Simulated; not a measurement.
One change: `FC[SiH2][ZnH]` becomes `CO[SiH2]CF`.

PBE0-D4/def2-TZVP geometries, multiplicity 1. Each molecule was computed in one conformer, which needn't be the lowest.

Scalar relativity is left out up to krypton.

```tsv
property	`FC[SiH2][ZnH]`
HOMO–LUMO gap (PBE0/def2-TZVPP) / eV	6.12
HOMO energy (PBE/def2-TZVPP) / eV	-6.26
LUMO energy (PBE/def2-TZVPP) / eV	-1.92
LUMO energy (PBE0/def2-TZVPP) / eV	-1.17
size of the dipole moment (ωB97M-V/def2-TZVPP) / D	1.42
HOMO energy (B3LYP/def2-TZVPP) / eV	-7.12
```

Task: What does the change do to each property? (Best estimate.)

Result: the program gave:
| property | `CO[SiH2]CF` | shift |
| --- | --- | --- |
| HOMO–LUMO gap (PBE0/def2-TZVPP) / eV | 8.43 | 2.31 |
| HOMO energy (PBE/def2-TZVPP) / eV | -6.47 | -0.21 |
| LUMO energy (PBE/def2-TZVPP) / eV | -0.48 | 1.44 |
| LUMO energy (PBE0/def2-TZVPP) / eV | 0.45 | 1.62 |
| size of the dipole moment (ωB97M-V/def2-TZVPP) / D | 0.39 | -1.03 |
| HOMO energy (B3LYP/def2-TZVPP) / eV | -7.77 | -0.65 |

With PBE0 the HOMO falls by 0.69 eV and the LUMO rises by 1.62 eV, so the gap widens by about 2.31 eV. PBE moves the HOMO by -0.21 eV and ωB97M-V by -0.97 eV. Dipoles are sizes alone; their direction can turn.

B3LYP here is the variant with VWN-RPA as its local correlation; programs differ in this.

Positive LUMOs are unbound, so they and the gaps depend on the basis.

Wall times of runs on species here (9 to 12 atoms): PBE0-D4/def2-TZVPP single point (2 runs), 2.3 to 2.5 s each; B97M-V/def2-TZVPP single point, 7 s; wB97M-V/def2-TZVPP single point (2 runs), 9 to 9.5 s each; PBE0-D4/def2-TZVP relaxation (2 runs), 22 to 31 s each; PBE0-D4/def2-TZVP vibrational analysis, 88 s. They ran on 4 threads of Arm Neoverse V2. The hosts were shared, and the program was a development build.
